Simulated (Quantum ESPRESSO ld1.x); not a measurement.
All-electron atom: Np LXXV in [Ar] 4d1 (not the ground configuration).

Calculated with ld1.x of Quantum ESPRESSO 7.5: Dirac Kohn-Sham, Engel-Vosko exchange with Perdew-Wang LDA correlation, spin-unpolarised, spherical densities, point nucleus; open shells are shared between the two j in proportion to 2j + 1.

Energy parts (Ry):
part                      energy
total                  -44287.57
kinetic                 57331.30
electron-nucleus      -105334.53
Hartree                  4224.96
exchange-correlation     -509.30

Orbitals (lengths in bohr, moments of r in powers of bohr; <r^-3> diverges for s and p1/2):
[
 {"orbital": "1s1/2", "occ.": "2", "eigenvalue (Ry)": "-9216.71", "<r^-3>": "-"},
 {"orbital": "2s1/2", "occ.": "2", "eigenvalue (Ry)": "-2100.86", "<r^-3>": "-"},
 {"orbital": "2p1/2", "occ.": "2", "eigenvalue (Ry)": "-2046.25", "<r^-3>": "-"},
 {"orbital": "2p3/2", "occ.": "4", "eigenvalue (Ry)": "-1744.83", "<r^-3>": "37430"},
 {"orbital": "3s1/2", "occ.": "2", "eigenvalue (Ry)": "-820.714", "<r^-3>": "-"},
 {"orbital": "3p1/2", "occ.": "2", "eigenvalue (Ry)": "-799.895", "<r^-3>": "-"},
 {"orbital": "3p3/2", "occ.": "4", "eigenvalue (Ry)": "-720.067", "<r^-3>": "10850"},
 {"orbital": "3d3/2", "occ.": "0", "eigenvalue (Ry)": "-693.963", "<r^-3>": "1982"},
 {"orbital": "3d5/2", "occ.": "0", "eigenvalue (Ry)": "-676.768", "<r^-3>": "1519"},
 {"orbital": "4s1/2", "occ.": "0", "eigenvalue (Ry)": "-427.587", "<r^-3>": "-"},
 {"orbital": "4p1/2", "occ.": "0", "eigenvalue (Ry)": "-418.516", "<r^-3>": "-"},
 {"orbital": "4p3/2", "occ.": "0", "eigenvalue (Ry)": "-387.863", "<r^-3>": "4319"},
 {"orbital": "4d3/2", "occ.": "0.4", "eigenvalue (Ry)": "-376.600", "<r^-3>": "822.7"},
 {"orbital": "4d5/2", "occ.": "0.6", "eigenvalue (Ry)": "-369.752", "<r^-3>": "615.2"},
 {"orbital": "4f5/2", "occ.": "0", "eigenvalue (Ry)": "-360.169", "<r^-3>": "197.9"},
 {"orbital": "4f7/2", "occ.": "0", "eigenvalue (Ry)": "-357.428", "<r^-3>": "185.3"}
]

The highest occupied level is 4d5/2 at -5030.7 eV. The configuration is held as typed, so some empty levels lie below it. Summed over all electrons, <r^2> = 0.2809 bohr^2, which gives a Langevin (diamagnetic) susceptibility term of -0.223 x 10^-6 cm^3/mol.

Run on one thread of a shared host, so times are rough (Intel(R) Xeon(R) Processor @ 2.60GHz): 0.69 s of CPU time, 0.75 s wall, 29 iterations on 2143 mesh points.
